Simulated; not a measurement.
All-electron atom: a nucleus of charge 101.4 with 101 electrons in [Rn] 5f13 7s2.

Calculated with a radial shooting solver on a logarithmic mesh with Libxc functionals: scalar-relativistic Kohn-Sham, PBEsol, spin-polarised, spherical densities, finite nucleus; open shells are filled with parallel spins first (spin-orbit coupling, left out, can overturn this in heavy ions); Fermi nuclear charge, rms radius 5.89 fm (estimated from 0.836 A^(1/3) + 0.57 fm).

Energy parts (eV):
total: -978827.38
kinetic: 1205228.94
electron-nucleus: -2527929.84
Hartree: 359024.14
exchange-correlation: -15150.62

Orbitals (lengths in bohr, moments of r in powers of bohr):
orbital,occ.,eigenvalue (eV),<r^4>
1s down,1,-147651.1,1.145e-07
1s up,1,-147651.1,1.145e-07
2s up,1,-28700.85,0.00001488
2s down,1,-28700.85,0.00001488
2p up,3,-22921.99,0.00001517
2p down,3,-22921.98,0.00001517
3s up,1,-7466.062,0.0005235
3s down,1,-7465.911,0.0005235
3p up,3,-5896.498,0.0006798
3p down,3,-5896.337,0.0006798
3d up,5,-4733.802,0.0005334
3d down,5,-4733.672,0.0005334
4s up,1,-2006.390,0.01009
4s down,1,-2006.289,0.01009
4p up,3,-1495.800,0.01483
4p down,3,-1495.712,0.01483
4d up,5,-1052.825,0.01817
4d down,5,-1052.727,0.01816
4f up,7,-608.7731,0.01814
4f down,7,-608.6242,0.01813
5s up,1,-466.5370,0.1614
5s down,1,-466.0948,0.1613
5p up,3,-301.8727,0.2775
5p down,3,-301.3230,0.2772
5d up,5,-149.1225,0.5308
5d down,5,-148.5035,0.5307
6s up,1,-67.6100,3.939
6s down,1,-67.0981,3.965
6p up,3,-30.0328,11.64
6p down,3,-29.6876,11.81
5f up,7,-10.8528,4.382
5f down,6,-10.2766,4.577
7s up,1,-6.8136,301.2
7s down,1,-6.7715,305.7

The highest occupied level is 7s down at -6.771 eV. The electron density at the nucleus is 1.549e+07 e/bohr^3 (large components only). The density falls to 0.001 e/bohr^3 at r = 4.81 bohr. The spin density at the nucleus is 0.17 e/bohr^3 (1s 0.01, 2s -0.99, 3s -5.71, 4s 4.89, 5s -17.45, 6s 15.80, 7s 3.63). Spin moment in Bohr magnetons: 1. Summed over all electrons, <r^2> = 78.70 bohr^2, which gives a Langevin (diamagnetic) susceptibility term of -62.3 x 10^-6 cm^3/mol.

Cost: the run behind this took 0.48 s of wall time on one thread (processor not recorded).
